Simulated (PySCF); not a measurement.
# A small calculation by hand: entropy of an ideal gas

Al(H)(Cl)2(OH2) (AlCl₂H₃O), SMILES O.[Cl][AlH][Cl] (of its parts, which are bonded in the computed structure), neutral, multiplicity 1.

Coordinates come from a PBE0-D3(BJ)/def2-SVP optimisation.

PBE0-D3(BJ)/def2-SVP (PySCF) gives the harmonic wavenumbers 130, 141, 198, 260, 435, 455, 521, 553, 613, 615, 734, 1597, 2010, 3754, 3845 cm⁻¹ and the rotational temperatures 0.2217, 0.0946, 0.0764 K. The molar mass is 116.90 g/mol, the symmetry number 1, the spin multiplicity 1.

Task: Work out the entropy at 298.15 K and 1 atm in the rigid-rotor, harmonic-oscillator model.

Result: 
Translation (Sackur–Tetrode at 1 atm): S = R[1.5 ln M + 2.5 ln T − 1.16487] = 168.1 J/(mol K).
Rotation: q = (√π/σ) T^1.5/√(θA θB θC) = 228000, S = R[ln q + 3/2] = 115.0 J/(mol K).
Vibration: with u = 1.4388 ν/T, each mode gives R[u/(e^u − 1) − ln(1 − e^−u)]:
```json
[
 {"ν (cm⁻¹)": "130", "modes": "1", "u": "0.63", "S (J/(mol K))": "12.33"},
 {"ν (cm⁻¹)": "141", "modes": "1", "u": "0.68", "S (J/(mol K))": "11.67"},
 {"ν (cm⁻¹)": "198", "modes": "1", "u": "0.96", "S (J/(mol K))": "9.00"},
 {"ν (cm⁻¹)": "260", "modes": "1", "u": "1.25", "S (J/(mol K))": "6.95"},
 {"ν (cm⁻¹)": "435", "modes": "1", "u": "2.10", "S (J/(mol K))": "3.52"},
 {"ν (cm⁻¹)": "455", "modes": "1", "u": "2.20", "S (J/(mol K))": "3.27"},
 {"ν (cm⁻¹)": "521", "modes": "1", "u": "2.51", "S (J/(mol K))": "2.54"},
 {"ν (cm⁻¹)": "553", "modes": "1", "u": "2.67", "S (J/(mol K))": "2.25"},
 {"ν (cm⁻¹)": "613", "modes": "1", "u": "2.96", "S (J/(mol K))": "1.79"},
 {"ν (cm⁻¹)": "615", "modes": "1", "u": "2.97", "S (J/(mol K))": "1.78"},
 {"ν (cm⁻¹)": "734", "modes": "1", "u": "3.54", "S (J/(mol K))": "1.12"},
 {"ν (cm⁻¹)": "1597", "modes": "1", "u": "7.71", "S (J/(mol K))": "0.03"},
 {"ν (cm⁻¹)": "2010", "modes": "1", "u": "9.70", "S (J/(mol K))": "0.01"}
]
```
The stiffer modes add less than 0.005 each. Sum 56.3 J/(mol K).
Spin: R ln 1 = 0.0 J/(mol K).
Total 339.4 J/(mol K); the program's own thermochemistry gives 339.4. Translation makes up 50 % and vibration 17 %. Anharmonicity, hindered rotation and orbital degeneracy are left out.
